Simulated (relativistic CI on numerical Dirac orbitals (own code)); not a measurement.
## What each ingredient does to the levels of Bh100+

Base calculation: Dirac-Coulomb-Breit CI, separate exchange-only KLI orbitals for each configuration, model QED (radiative potential, 1s self-energy scaled to tabulated hydrogen-like ionisation energies), unscaled Slater integrals.

Configurations in the expansion (outside the closed core 1s2): 2s2.2p3, 2s.2p4, 2p5, 2s2.2p2.3s, 2s2.2p2.3p, 2s2.2p2.3d, 2p4.3s, 2p4.3p, 2s.2p3.3s, 2p4.3d, 2s.2p3.3p, 2s2.2p2.4s, 2s2.2p2.4p, 2s.2p3.3d, 2s2.2p2.4d, 2s2.2p.3s2, 2s2.2p2.4f, 2s2.2p.3s.3p, 2s2.2p.3s.3d, 2s2.2p2.5s, 2s2.2p.3p2, 2s2.2p2.5p, 2s2.2p2.5d, 2s2.2p2.5f, 2s2.2p2.5g, 2s2.2p.3p.3d, 2s2.2p.3d2, 2s.2p2.3s2, 2s.2p3.4s, 2s.2p3.4p, 2s.2p2.3s.3p, 2s.2p3.4d, 2s.2p3.4f, 2s.2p2.3s.3d, 2s.2p2.3p2, 2s.2p2.3p.3d. Levels of other configurations are missing.

The lowest level and the first level of each name with at least 55 % of one term (blank where a level has no safe partner in the second run):

```csv
Level,Base (eV),Shift (eV)
2s2.2p3 2P°_3/2,0.0,0.0
2s2.2p3 4S°_3/2,8633.5,+0.2
2s2.2p3 2D°_5/2,8648.0,+0.2
2s2.2p3 2P°_1/2,8753.3,+0.2
2s.2p4 4P_5/2,9262.9,+0.5
2s.2p4 2S_1/2,9451.4,+0.5
2s.2p4 4P_3/2,17969.1,+0.5
2s.2p4 2D_5/2,18007.7,+0.5
2s.2p4 2D_3/2,18146.6,+0.5
2s.2p4 2P_1/2,18148.3,+0.5
2p5 2P°_3/2,18844.1,+1.2
2s2.2p2.3s 4P_3/2,26329.1,-2.8
2s2.2p2.3s 2D_5/2,26341.2,-2.7
2s2.2p2.3s 2P_1/2,26345.8,-2.9
2s2.2p2.3s 2D_3/2,26356.1,-2.8
2p5 2P°_1/2,27558.0,+0.9
2s2.2p2.3p 2F°_7/2,29071.7,-2.0
2s2.2p2.3p 2D°_5/2,29123.7,-1.9
2s2.2p2.3d 2G_7/2,29234.7,-2.7
2s2.2p2.3d 4D_1/2,29240.4,-2.9
```

At this charge energies of transitions that change n are usually good to better than 1 %, and those within a shell (Δn = 0) to a few per cent.

**Question.** One thing was changed in a second run, which moved the levels as shown. Which?
A. configuration mixing switched off
B. one mean potential for all configurations
C. Breit term removed
D. P86 correlation estimate
E. QED terms removed
F. only the first 3 configurations

**Answer.** B. One mean potential for all configurations. One potential for all configurations removes the relaxation of the orbitals, which moves whole configurations and changes the integrals a little.

LS names give the leading component of a level, which can be under half, so a name can repeat, a term be missing and a line seem to break the LS rules.

Cost: of two timed runs behind this, the shorter needed 1.7 s of wall time and the longer 2.1 s, on one thread (processor not recorded).
